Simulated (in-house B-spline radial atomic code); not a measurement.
Whole-atom quantities along the 6-electron series, configuration [He] 2s2 2p2. Computed with a radial B-spline atomic code at the basis-set limit: non-relativistic Hartree-Fock, average of the configuration, point nuclei.

For ions that NIST doesn't list, the configuration is carried over from the isoelectronic series.

This level leaves out relativity, spin-orbit splitting included, which matters for heavy ions.

```csv
ion,Z,E/Z² (Eh),Σ<r²> (bohr²),n(0)/Z³ (bohr⁻³),Lamb diamagnetic shielding (ppm),repulsion over attraction
Sg100+,106,-1.4694,0.013957,0.70745,5586.55,0.010212
Bh101+,107,-1.4697,0.013692,0.70753,5639.81,0.010117
Hs102+,108,-1.47,0.013434,0.70761,5693.06,0.010024
Mt103+,109,-1.4702,0.013183,0.70768,5746.31,0.0099329
Ds104+,110,?,?,?,?,?
Rg105+,111,-1.4708,0.012702,0.70784,5852.81,0.0097553
Cn106+,112,?,?,?,?,?
Fl108+,114,-1.4715,0.012029,0.70805,6012.56,0.0095005
Mc109+,115,-1.4718,0.011816,0.70812,6065.82,0.0094185
Lv110+,116,-1.472,0.011609,0.70819,6119.07,0.0093378
Ts111+,117,?,?,?,?,?
Og112+,118,-1.4725,0.011211,0.70833,6225.57,0.0091807
```

**Question.** Fill in the row of Ds104+.

**Answer.** E/Z² (Eh): -1.4705; Σ<r²> (bohr²): 0.012939; n(0)/Z³ (bohr⁻³): 0.70776; Lamb diamagnetic shielding (ppm): 5799.56; repulsion over attraction: 0.0098433.

**Question.** Fill in the row of Cn106+.

**Answer.** E/Z² (Eh): -1.471; Σ<r²> (bohr²): 0.012471; n(0)/Z³ (bohr⁻³): 0.70791; Lamb diamagnetic shielding (ppm): 5906.06; repulsion over attraction: 0.0096689.

**Question.** Fill in the row of Ts111+.

**Answer.** E/Z² (Eh): -1.4723; Σ<r²> (bohr²): 0.011407; n(0)/Z³ (bohr⁻³): 0.70826; Lamb diamagnetic shielding (ppm): 6172.32; repulsion over attraction: 0.0092586.

**Question.** With what power of Z does the column «Σ<r²> (bohr²)» change over this range?

**Answer.** A fit of the logarithm of its size against log Z from Z = 106 to 118 has slope -2.04. Unscreened non-relativistic hydrogenic orbitals would give -2.

Time and hardware: 12 timed runs behind this took 0.02 to 0.08 s of wall time each (median 0.04 s), on one thread (processor not recorded).
